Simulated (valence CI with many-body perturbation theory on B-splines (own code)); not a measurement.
Which ion has this spectrum?

A relativistic CI+MBPT calculation for an atom or ion with 50 electrons gives these levels (eV):

```tsv
J	Parity	E	g
4	even	0.000	0.80
2	even	7.594	0.85
0	even	24.983	
5	even	45.714	0.95
4	even	49.829	0.94
1	even	52.014	0.29
6	even	52.858	0.96
7	even	53.536	0.97
8	even	53.992	0.98
3	even	54.018	0.93
2	even	54.612	0.79
3	even	55.738	1.07
2	even	57.860	1.25
5	even	60.624	1.03
```

The energies are calculated, and their last digits are not significant.

**Question.** Which is it?
A. Lv66+
B. Mc65+
C. Ts67+
D. Nh63+

**Answer.** B. Mc65+, ground level (4f5/2^4) J=4.

The run behind this took 3.5 min on one thread of Intel Xeon at 2.3 GHz. The host was shared with other jobs.
